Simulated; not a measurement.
Molecular dynamics of F3GeHO

The input (input.yaml):

```yaml
crystal:
  periodic: [false, false, false]
  atoms:
    - { symbol: Ge, position_ang: [-0.015232, -0.019759, 0.027042] }
    - { symbol: O, position_ang: [-0.027088, -0.074079, 1.733318] }
    - { symbol: H, position_ang: [-0.84768, -0.186168, 2.191233] }
    - { symbol: F, position_ang: [1.575479, 0.013597, -0.515647] }
    - { symbol: F, position_ang: [-0.806588, 1.341945, -0.580098] }
    - { symbol: F, position_ang: [-0.786791, -1.356936, -0.65695] }
basis:
  gaussian: { orbitals: def2-SVP }
hamiltonian:
  xc: hf
md:
  timestep: 3.0
  n_steps: 40
  ensemble: nvt_nose_hoover
  temperature: 1000.0
  initial_velocities: maxwell_boltzmann
  seed: 728276
```

Command:

```bash
$ dft run input.yaml --threads 2 --pin off --max-ram 3072MiB --backend cpu --events-out ev --progress --plain --runs-dir out
```

It starts from a relaxed structure.

Output, in part (step lines, the closing report, with atoms numbered from 0):

```
md step     0: t =     0.00 fs  T =  1000.0 K  F+E_penalty+E_count = -66632.53532518 eV  E_kin = 0.517040 eV  conserved = -66632.01828518 eV  (33 SCF iters)
md step     1: t =     3.00 fs  T =   936.3 K  F+E_penalty+E_count = -66632.49525028 eV  E_kin = 0.484092 eV  conserved = -66632.01116551 eV  (32 SCF iters)
md step     2: t =     6.00 fs  T =   834.0 K  F+E_penalty+E_count = -66632.36920324 eV  E_kin = 0.431211 eV  conserved = -66631.93806082 eV  (35 SCF iters)
md step     3: t =     9.00 fs  T =   664.1 K  F+E_penalty+E_count = -66631.82586174 eV  E_kin = 0.343385 eV  conserved = -66631.48271519 eV  (33 SCF iters)
md step     4: t =    12.00 fs  T =  3519.9 K  F+E_penalty+E_count = -66631.00365097 eV  E_kin = 1.819922 eV  conserved = -66629.18401339 eV  (40 SCF iters)
md step     5: t =    15.00 fs  T = 15516.4 K  F+E_penalty+E_count = -66625.32725671 eV  E_kin = 8.022620 eV  conserved = -66617.26219025 eV  (51 SCF iters)
md step     6: t =    18.00 fs  T =  9291.4 K  F+E_penalty+E_count = -66622.62197241 eV  E_kin = 4.804026 eV  conserved = -66617.60191529 eV  (65 SCF iters)
md step     7: t =    21.00 fs  T =  6823.7 K  F+E_penalty+E_count = -66621.59908631 eV  E_kin = 3.528134 eV  conserved = -66617.67287587 eV  (65 SCF iters)
md step     8: t =    24.00 fs  T =  5453.7 K  F+E_penalty+E_count = -66621.08167507 eV  E_kin = 2.819801 eV  conserved = -66617.69079258 eV  (65 SCF iters)
md step     9: t =    27.00 fs  T =  4556.9 K  F+E_penalty+E_count = -66620.78439394 eV  E_kin = 2.356090 eV  conserved = -66617.69654707 eV  (67 SCF iters)
md step    10: t =    30.00 fs  T =  3945.1 K  F+E_penalty+E_count = -66620.61860340 eV  E_kin = 2.039795 eV  conserved = -66617.69933526 eV  (68 SCF iters)
md step    11: t =    33.00 fs  T =  3527.0 K  F+E_penalty+E_count = -66620.53999041 eV  E_kin = 1.823614 eV  conserved = -66617.70125997 eV  (65 SCF iters)
md step    12: t =    36.00 fs  T =  3237.5 K  F+E_penalty+E_count = -66620.51671939 eV  E_kin = 1.673939 eV  conserved = -66617.70284041 eV  (58 SCF iters)
md step    13: t =    39.00 fs  T =  3025.0 K  F+E_penalty+E_count = -66620.52309801 eV  E_kin = 1.564065 eV  conserved = -66617.70425261 eV  (66 SCF iters)
md step    14: t =    42.00 fs  T =  2849.1 K  F+E_penalty+E_count = -66620.53813672 eV  E_kin = 1.473109 eV  conserved = -66617.70522583 eV  (69 SCF iters)
md step    15: t =    45.00 fs  T =  2686.4 K  F+E_penalty+E_count = -66620.54916465 eV  E_kin = 1.388964 eV  conserved = -66617.70546031 eV  (67 SCF iters)
md step    16: t =    48.00 fs  T =  2534.2 K  F+E_penalty+E_count = -66620.55496739 eV  E_kin = 1.310296 eV  conserved = -66617.70518187 eV  (101 SCF iters)
md step    17: t =    51.00 fs  T =  2401.7 K  F+E_penalty+E_count = -66620.56137942 eV  E_kin = 1.241759 eV  conserved = -66617.70507398 eV  (75 SCF iters)
md step    18: t =    54.00 fs  T =  2291.3 K  F+E_penalty+E_count = -66620.57120075 eV  E_kin = 1.184715 eV  conserved = -66617.70555402 eV  (80 SCF iters)
md step    19: t =    57.00 fs  T =  2190.5 K  F+E_penalty+E_count = -66620.57861688 eV  E_kin = 1.132590 eV  conserved = -66617.70631617 eV  (98 SCF iters)
md step    20: t =    60.00 fs  T =  2079.8 K  F+E_penalty+E_count = -66620.57380899 eV  E_kin = 1.075357 eV  conserved = -66617.70683626 eV  (97 SCF iters)
md step    21: t =    63.00 fs  T =  1946.6 K  F+E_penalty+E_count = -66620.55053293 eV  E_kin = 1.006471 eV  conserved = -66617.70701843 eV  (75 SCF iters)
md step    22: t =    66.00 fs  T =  1787.8 K  F+E_penalty+E_count = -66620.50760310 eV  E_kin = 0.924343 eV  conserved = -66617.70702007 eV  (74 SCF iters)
md step    23: t =    69.00 fs  T =  1607.1 K  F+E_penalty+E_count = -66620.44706963 eV  E_kin = 0.830949 eV  conserved = -66617.70666412 eV  (106 SCF iters)
md step    24: t =    72.00 fs  T =  1418.5 K  F+E_penalty+E_count = -66620.37632110 eV  E_kin = 0.733424 eV  conserved = -66617.70581386 eV  (72 SCF iters)
md step    25: t =    75.00 fs  T =  1246.1 K  F+E_penalty+E_count = -66620.30907637 eV  E_kin = 0.644271 eV  conserved = -66617.70501003 eV  (69 SCF iters)
md step    26: t =    78.00 fs  T =  1110.1 K  F+E_penalty+E_count = -66620.25748158 eV  E_kin = 0.573989 eV  conserved = -66617.70494940 eV  (69 SCF iters)
md step    27: t =    81.00 fs  T =  1011.3 K  F+E_penalty+E_count = -66620.22272263 eV  E_kin = 0.522901 eV  conserved = -66617.70550753 eV  (172 SCF iters)
md step    28: t =    84.00 fs  T =   934.9 K  F+E_penalty+E_count = -66620.19712176 eV  E_kin = 0.483373 eV  conserved = -66617.70589378 eV  (97 SCF iters)
md step    29: t =    87.00 fs  T =   870.5 K  F+E_penalty+E_count = -66620.17538492 eV  E_kin = 0.450076 eV  conserved = -66617.70567363 eV  (88 SCF iters)
md step    30: t =    90.00 fs  T =   823.2 K  F+E_penalty+E_count = -66620.16085266 eV  E_kin = 0.425649 eV  conserved = -66617.70518517 eV  (76 SCF iters)
md step    31: t =    93.00 fs  T =   805.4 K  F+E_penalty+E_count = -66620.16082185 eV  E_kin = 0.416445 eV  conserved = -66617.70495950 eV  (79 SCF iters)
md step    32: t =    96.00 fs  T =   823.0 K  F+E_penalty+E_count = -66620.17889705 eV  E_kin = 0.425500 eV  conserved = -66617.70510466 eV  (80 SCF iters)
md step    33: t =    99.00 fs  T =   871.0 K  F+E_penalty+E_count = -66620.21292280 eV  E_kin = 0.450351 eV  conserved = -66617.70550875 eV  (117 SCF iters)
md step    34: t =   102.00 fs  T =   936.0 K  F+E_penalty+E_count = -66620.25621986 eV  E_kin = 0.483963 eV  conserved = -66617.70623261 eV  (100 SCF iters)
md step    35: t =   105.00 fs  T =   996.1 K  F+E_penalty+E_count = -66620.29743266 eV  E_kin = 0.515012 eV  conserved = -66617.70713195 eV  (113 SCF iters)
md step    36: t =   108.00 fs  T =  1027.3 K  F+E_penalty+E_count = -66620.32351527 eV  E_kin = 0.531171 eV  conserved = -66617.70758833 eV  (114 SCF iters)
md step    37: t =   111.00 fs  T =  1019.6 K  F+E_penalty+E_count = -66620.32853844 eV  E_kin = 0.527155 eV  conserved = -66617.70722789 eV  (82 SCF iters)
md step    38: t =   114.00 fs  T =   984.2 K  F+E_penalty+E_count = -66620.31856883 eV  E_kin = 0.508869 eV  conserved = -66617.70649383 eV  (83 SCF iters)
md step    39: t =   117.00 fs  T =   942.1 K  F+E_penalty+E_count = -66620.30501474 eV  E_kin = 0.487099 eV  conserved = -66617.70616018 eV  (106 SCF iters)
md step    40: t =   120.00 fs  T =   903.2 K  F+E_penalty+E_count = -66620.29330925 eV  E_kin = 0.467013 eV  conserved = -66617.70651190 eV  (103 SCF iters)
Total energy: -66620.29330925 eV, -2448.2506222583 hartree
Atom 0 at     0.058522     0.010451     0.005546 Å, force     1.550799     0.163625     1.234919 eV/Å
Atom 1 at     0.322120     0.185773     1.710906 Å, force    -0.298848    -0.452806    -1.121214 eV/Å
Atom 2 at   -12.714973    -5.554678     8.089013 Å, force     0.026127     0.011515    -0.013392 eV/Å
Atom 3 at     1.523542    -0.035206    -0.875815 Å, force    -0.341242     0.120324     0.238256 eV/Å
Atom 4 at    -0.781850     1.361380    -0.526212 Å, force    -0.495768     0.389093    -0.437195 eV/Å
Atom 5 at    -0.705981    -1.377050    -0.562535 Å, force    -0.441069    -0.231751     0.098626 eV/Å
Dipole moment:    -4.009501    -1.757986     2.393511 e Å
```

The run went to its last step. The conserved energy changed by up to 2500 meV per atom, so the integration failed: the time step of 3 fs is too long for the fastest motions that this run met, and the later frames carry no physical meaning.

Parted: O2–H3 0.95 → 15.61 Å. It ends as F3GeO + H. Pairs count as bonded within 1.25 times the sum of covalent radii (0.12 Å more for H–H).

Last frame:

```xyz
6
Properties=species:S:1:pos:R:3
Ge 0.059 0.011 0.005
O 0.322 0.186 1.711
H -12.715 -5.555 8.089
F 1.524 -0.035 -0.876
F -0.782 1.361 -0.526
F -0.706 -1.377 -0.562
```

The run took 40 s on 2 threads of Intel(R) Xeon(R) 6975P-C (Granite Rapids), with other jobs on the host, peak memory 0.21 GiB.
